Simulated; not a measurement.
All-electron atom: the tungsten ion W3+ in [Kr] 4d10 4f14 5s2 5p5.75 5d3 6p0.25 (fractional occupations, a model configuration). All-electron calculation, Dirac Kohn-Sham, LDA (Slater exchange, Perdew-Wang correlation), spin-unpolarised, spherical densities, point nucleus; open shells are shared between the two j in proportion to 2j + 1. Program: a radial shooting solver on a logarithmic mesh with Libxc functionals.

Unscreened Slater integrals over Kohn-Sham orbitals (eV). Large and small components are both included.

integral          value
F0(6p3/2,6p3/2)  7.7668
F2(6p3/2,6p3/2)  4.2687
F0(6p3/2,6p1/2)  7.9995
G2(6p3/2,6p1/2)  4.3202
F0(6p3/2,5d5/2)  9.2651
F2(6p3/2,5d5/2)  3.4439
G1(6p3/2,5d5/2)  1.6663
G3(6p3/2,5d5/2)  1.3902
F0(6p3/2,5d3/2)  9.3067
F2(6p3/2,5d3/2)  3.3741
G1(6p3/2,5d3/2)  1.5369
G3(6p3/2,5d3/2)  1.3083
F0(6p1/2,6p1/2)  8.2667
F0(6p1/2,5d5/2)  9.7496
G3(6p1/2,5d5/2)  1.7525
F0(6p1/2,5d3/2)  9.7971
G1(6p1/2,5d3/2)  2.0721
F0(5d5/2,5d5/2)  14.021
F2(5d5/2,5d5/2)  7.3391
F4(5d5/2,5d5/2)  4.8599
F0(5d5/2,5d3/2)  14.200
F2(5d5/2,5d3/2)  7.4256
G2(5d5/2,5d3/2)  7.4190
G4(5d5/2,5d3/2)  4.9132
F0(5d3/2,5d3/2)  14.387
F2(5d3/2,5d3/2)  7.5250

The run behind this needed 0.26 s on one thread (processor not recorded).
